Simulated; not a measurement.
Mt I, configuration [Hg] 5f14 6p5 6d8 7s2 (a chosen configuration; the ground configuration is not known). Method: scalar-relativistic Kohn-Sham, LDA (Slater exchange, Perdew-Wang correlation), spin-polarised, spherical densities, finite nucleus; open shells are filled with parallel spins first (spin-orbit coupling, left out, can overturn this in heavy ions); Fermi nuclear charge, rms radius 6.02 fm (estimated from 0.836 A^(1/3) + 0.57 fm); computed with a radial shooting solver on a logarithmic mesh with Libxc functionals.

Normalised radial functions P(r) = r R(r), r in bohr:

r	5f down
0.0004619	0.0000
0.0005464	0.0000
0.0006463	0.0000
0.0007585	0.0000
0.0008972	0.0000
0.001061	0.0000
0.001256	0.0000
0.001485	0.0000
0.001743	0.0000
0.002062	0.0000
0.002439	0.0000
0.002885	0.0000
0.003413	0.0000
0.004005	0.0000
0.004738	0.0000
0.005604	0.0001
0.00663	0.0001
0.00778	0.0002
0.009203	0.0004
0.01089	0.0006
0.01288	0.0012
0.01523	0.0021
0.01788	0.0036
0.02115	0.0064
0.02502	0.0111
0.02959	0.0189
0.03501	0.0318
0.04108	0.0511
0.0486	0.0821
0.05749	0.1280
0.068	0.1929
0.08044	0.2794
0.0944	0.3809
0.1117	0.4999
0.1321	0.6144
0.1563	0.6961
0.1848	0.7091
0.2169	0.6253
0.2566	0.4158
0.3035	0.0876
0.3591	-0.3180
0.4248	-0.7280
0.4985	-1.0443
0.5897	-1.2340
0.6975	-1.2541
0.8251	-1.1277
0.9761	-0.9093
1.145	-0.6729
1.355	-0.4441
1.603	-0.2642
1.896	-0.1411
2.225	-0.0697
2.632	-0.0294
3.114	-0.0107
3.683	-0.0033
4.357	-0.0008
5.113	-0.0002
6.048	0.0000
7.155	0.0000
8.464	0.0000
10.01	0.0000
11.75	0.0000
13.9	0.0000
16.44	0.0000

5f down: eigenvalue -52.189 eV, 1 radial node at r = 0.315 bohr, <r> = 0.772 bohr, 90 % of the charge inside 1.17 bohr.

The calculation behind this took 0.37 s on one thread (processor not recorded).
